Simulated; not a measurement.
**A rate constant, worked out**

An elementary step of BNH5Br, closed shell (BH₂Br ([BH2][Br]) + NH₃ → BNH₄ ([BH2][NH2]) + HBr; B–Br, H–N broken or loosened, B–N, Br–H formed or tightened). The start structure is the complex of the reactants, bound by 1.36 eV, and the electronic barrier above it is 1.358 eV by CCSD(T) at an estimated basis limit (MP2 extrapolated from triple and quadruple zeta, plus CCSD(T) − MP2 in triple zeta). Program: an electronic-structure code. Basis: def2-TZVPP and def2-QZVPP. Cores are frozen in the correlated methods. Filled d shells of the heavier atoms are correlated. The def2 sets are not built for correlating such inner shells, so the correlated values are less sure here. Extrapolation: Hartree–Fock as exp(−7.88 √X), correlation as X^−2.97. Harmonic wavenumbers at PBE0-D4/def2-TZVP, in cm⁻¹:

Start: 213, 249, 518, 663, 729, 838, 871, 1091, 1124, 1196, 1356, 1638, 1658, 2530, 2595, 3460, 3568, 3572.

Saddle: 1008i, 192, 385, 423, 560, 742, 774, 990, 1066, 1135, 1232, 1259, 1286, 1616, 2641, 2753, 3560, 3657.

**Question.** Work out the transition-state-theory rate constant at 500 K from these numbers alone (harmonic vibrations; rotation, path degeneracy and anharmonicity left out), and the Wigner tunnelling factor. Use 1 cm⁻¹ = 1.2398 × 10⁻⁴ eV and k_B = 8.617 × 10⁻⁵ eV/K.

**Answer.** Zero-point energies, half the sums: start 27869/2 cm⁻¹ = 1.7277 eV; saddle, real modes only, 24271/2 cm⁻¹ = 1.5046 eV.
Barrier with zero-point energy: 1.358 + 1.5046 − 1.7277 = 1.1349 eV.
k_BT = 0.04309 eV, so the barrier is 26.34 k_BT.
Vibrational partition functions from the zero-point level, ln q = −Σ ln(1 − exp(−hν/k_BT)): start 2.333, saddle 2.310.
k = (k_BT/h) exp(ln q‡ − ln q) exp(−E0/k_BT), with log₁₀(k_BT/h in s⁻¹) = 13.02: log₁₀ k = 13.02 + (-0.023 − 26.34)/2.3026 = 1.57, so k ≈ 4 × 10^(1) s⁻¹.
Wigner factor: 1 + (hν‡/k_BT)²/24 = 1 + (2.90)²/24 = 1.35. A change of 1 kcal/mol (0.043 eV) in the barrier would change k by a factor of 2.7 at this temperature.

T1 diagnostic: at most 0.010.

The step is the kind of exchange with an N–H group that builds nitride films in atomic layer and chemical vapour deposition.

Labels in which every atom is bracketed show which atoms are joined, not bond orders.

For scale, one of the runs: CCSD(T)/def2-TZVPP, 180 basis functions, launched by `dft run in.yaml --threads 4 --pin off --events-out ev --progress --plain --max-ram 9574MiB`. The run took 68 s on 4 CPU threads of an AMD EPYC (shared host), with 1.8 GiB of host memory at its peak.
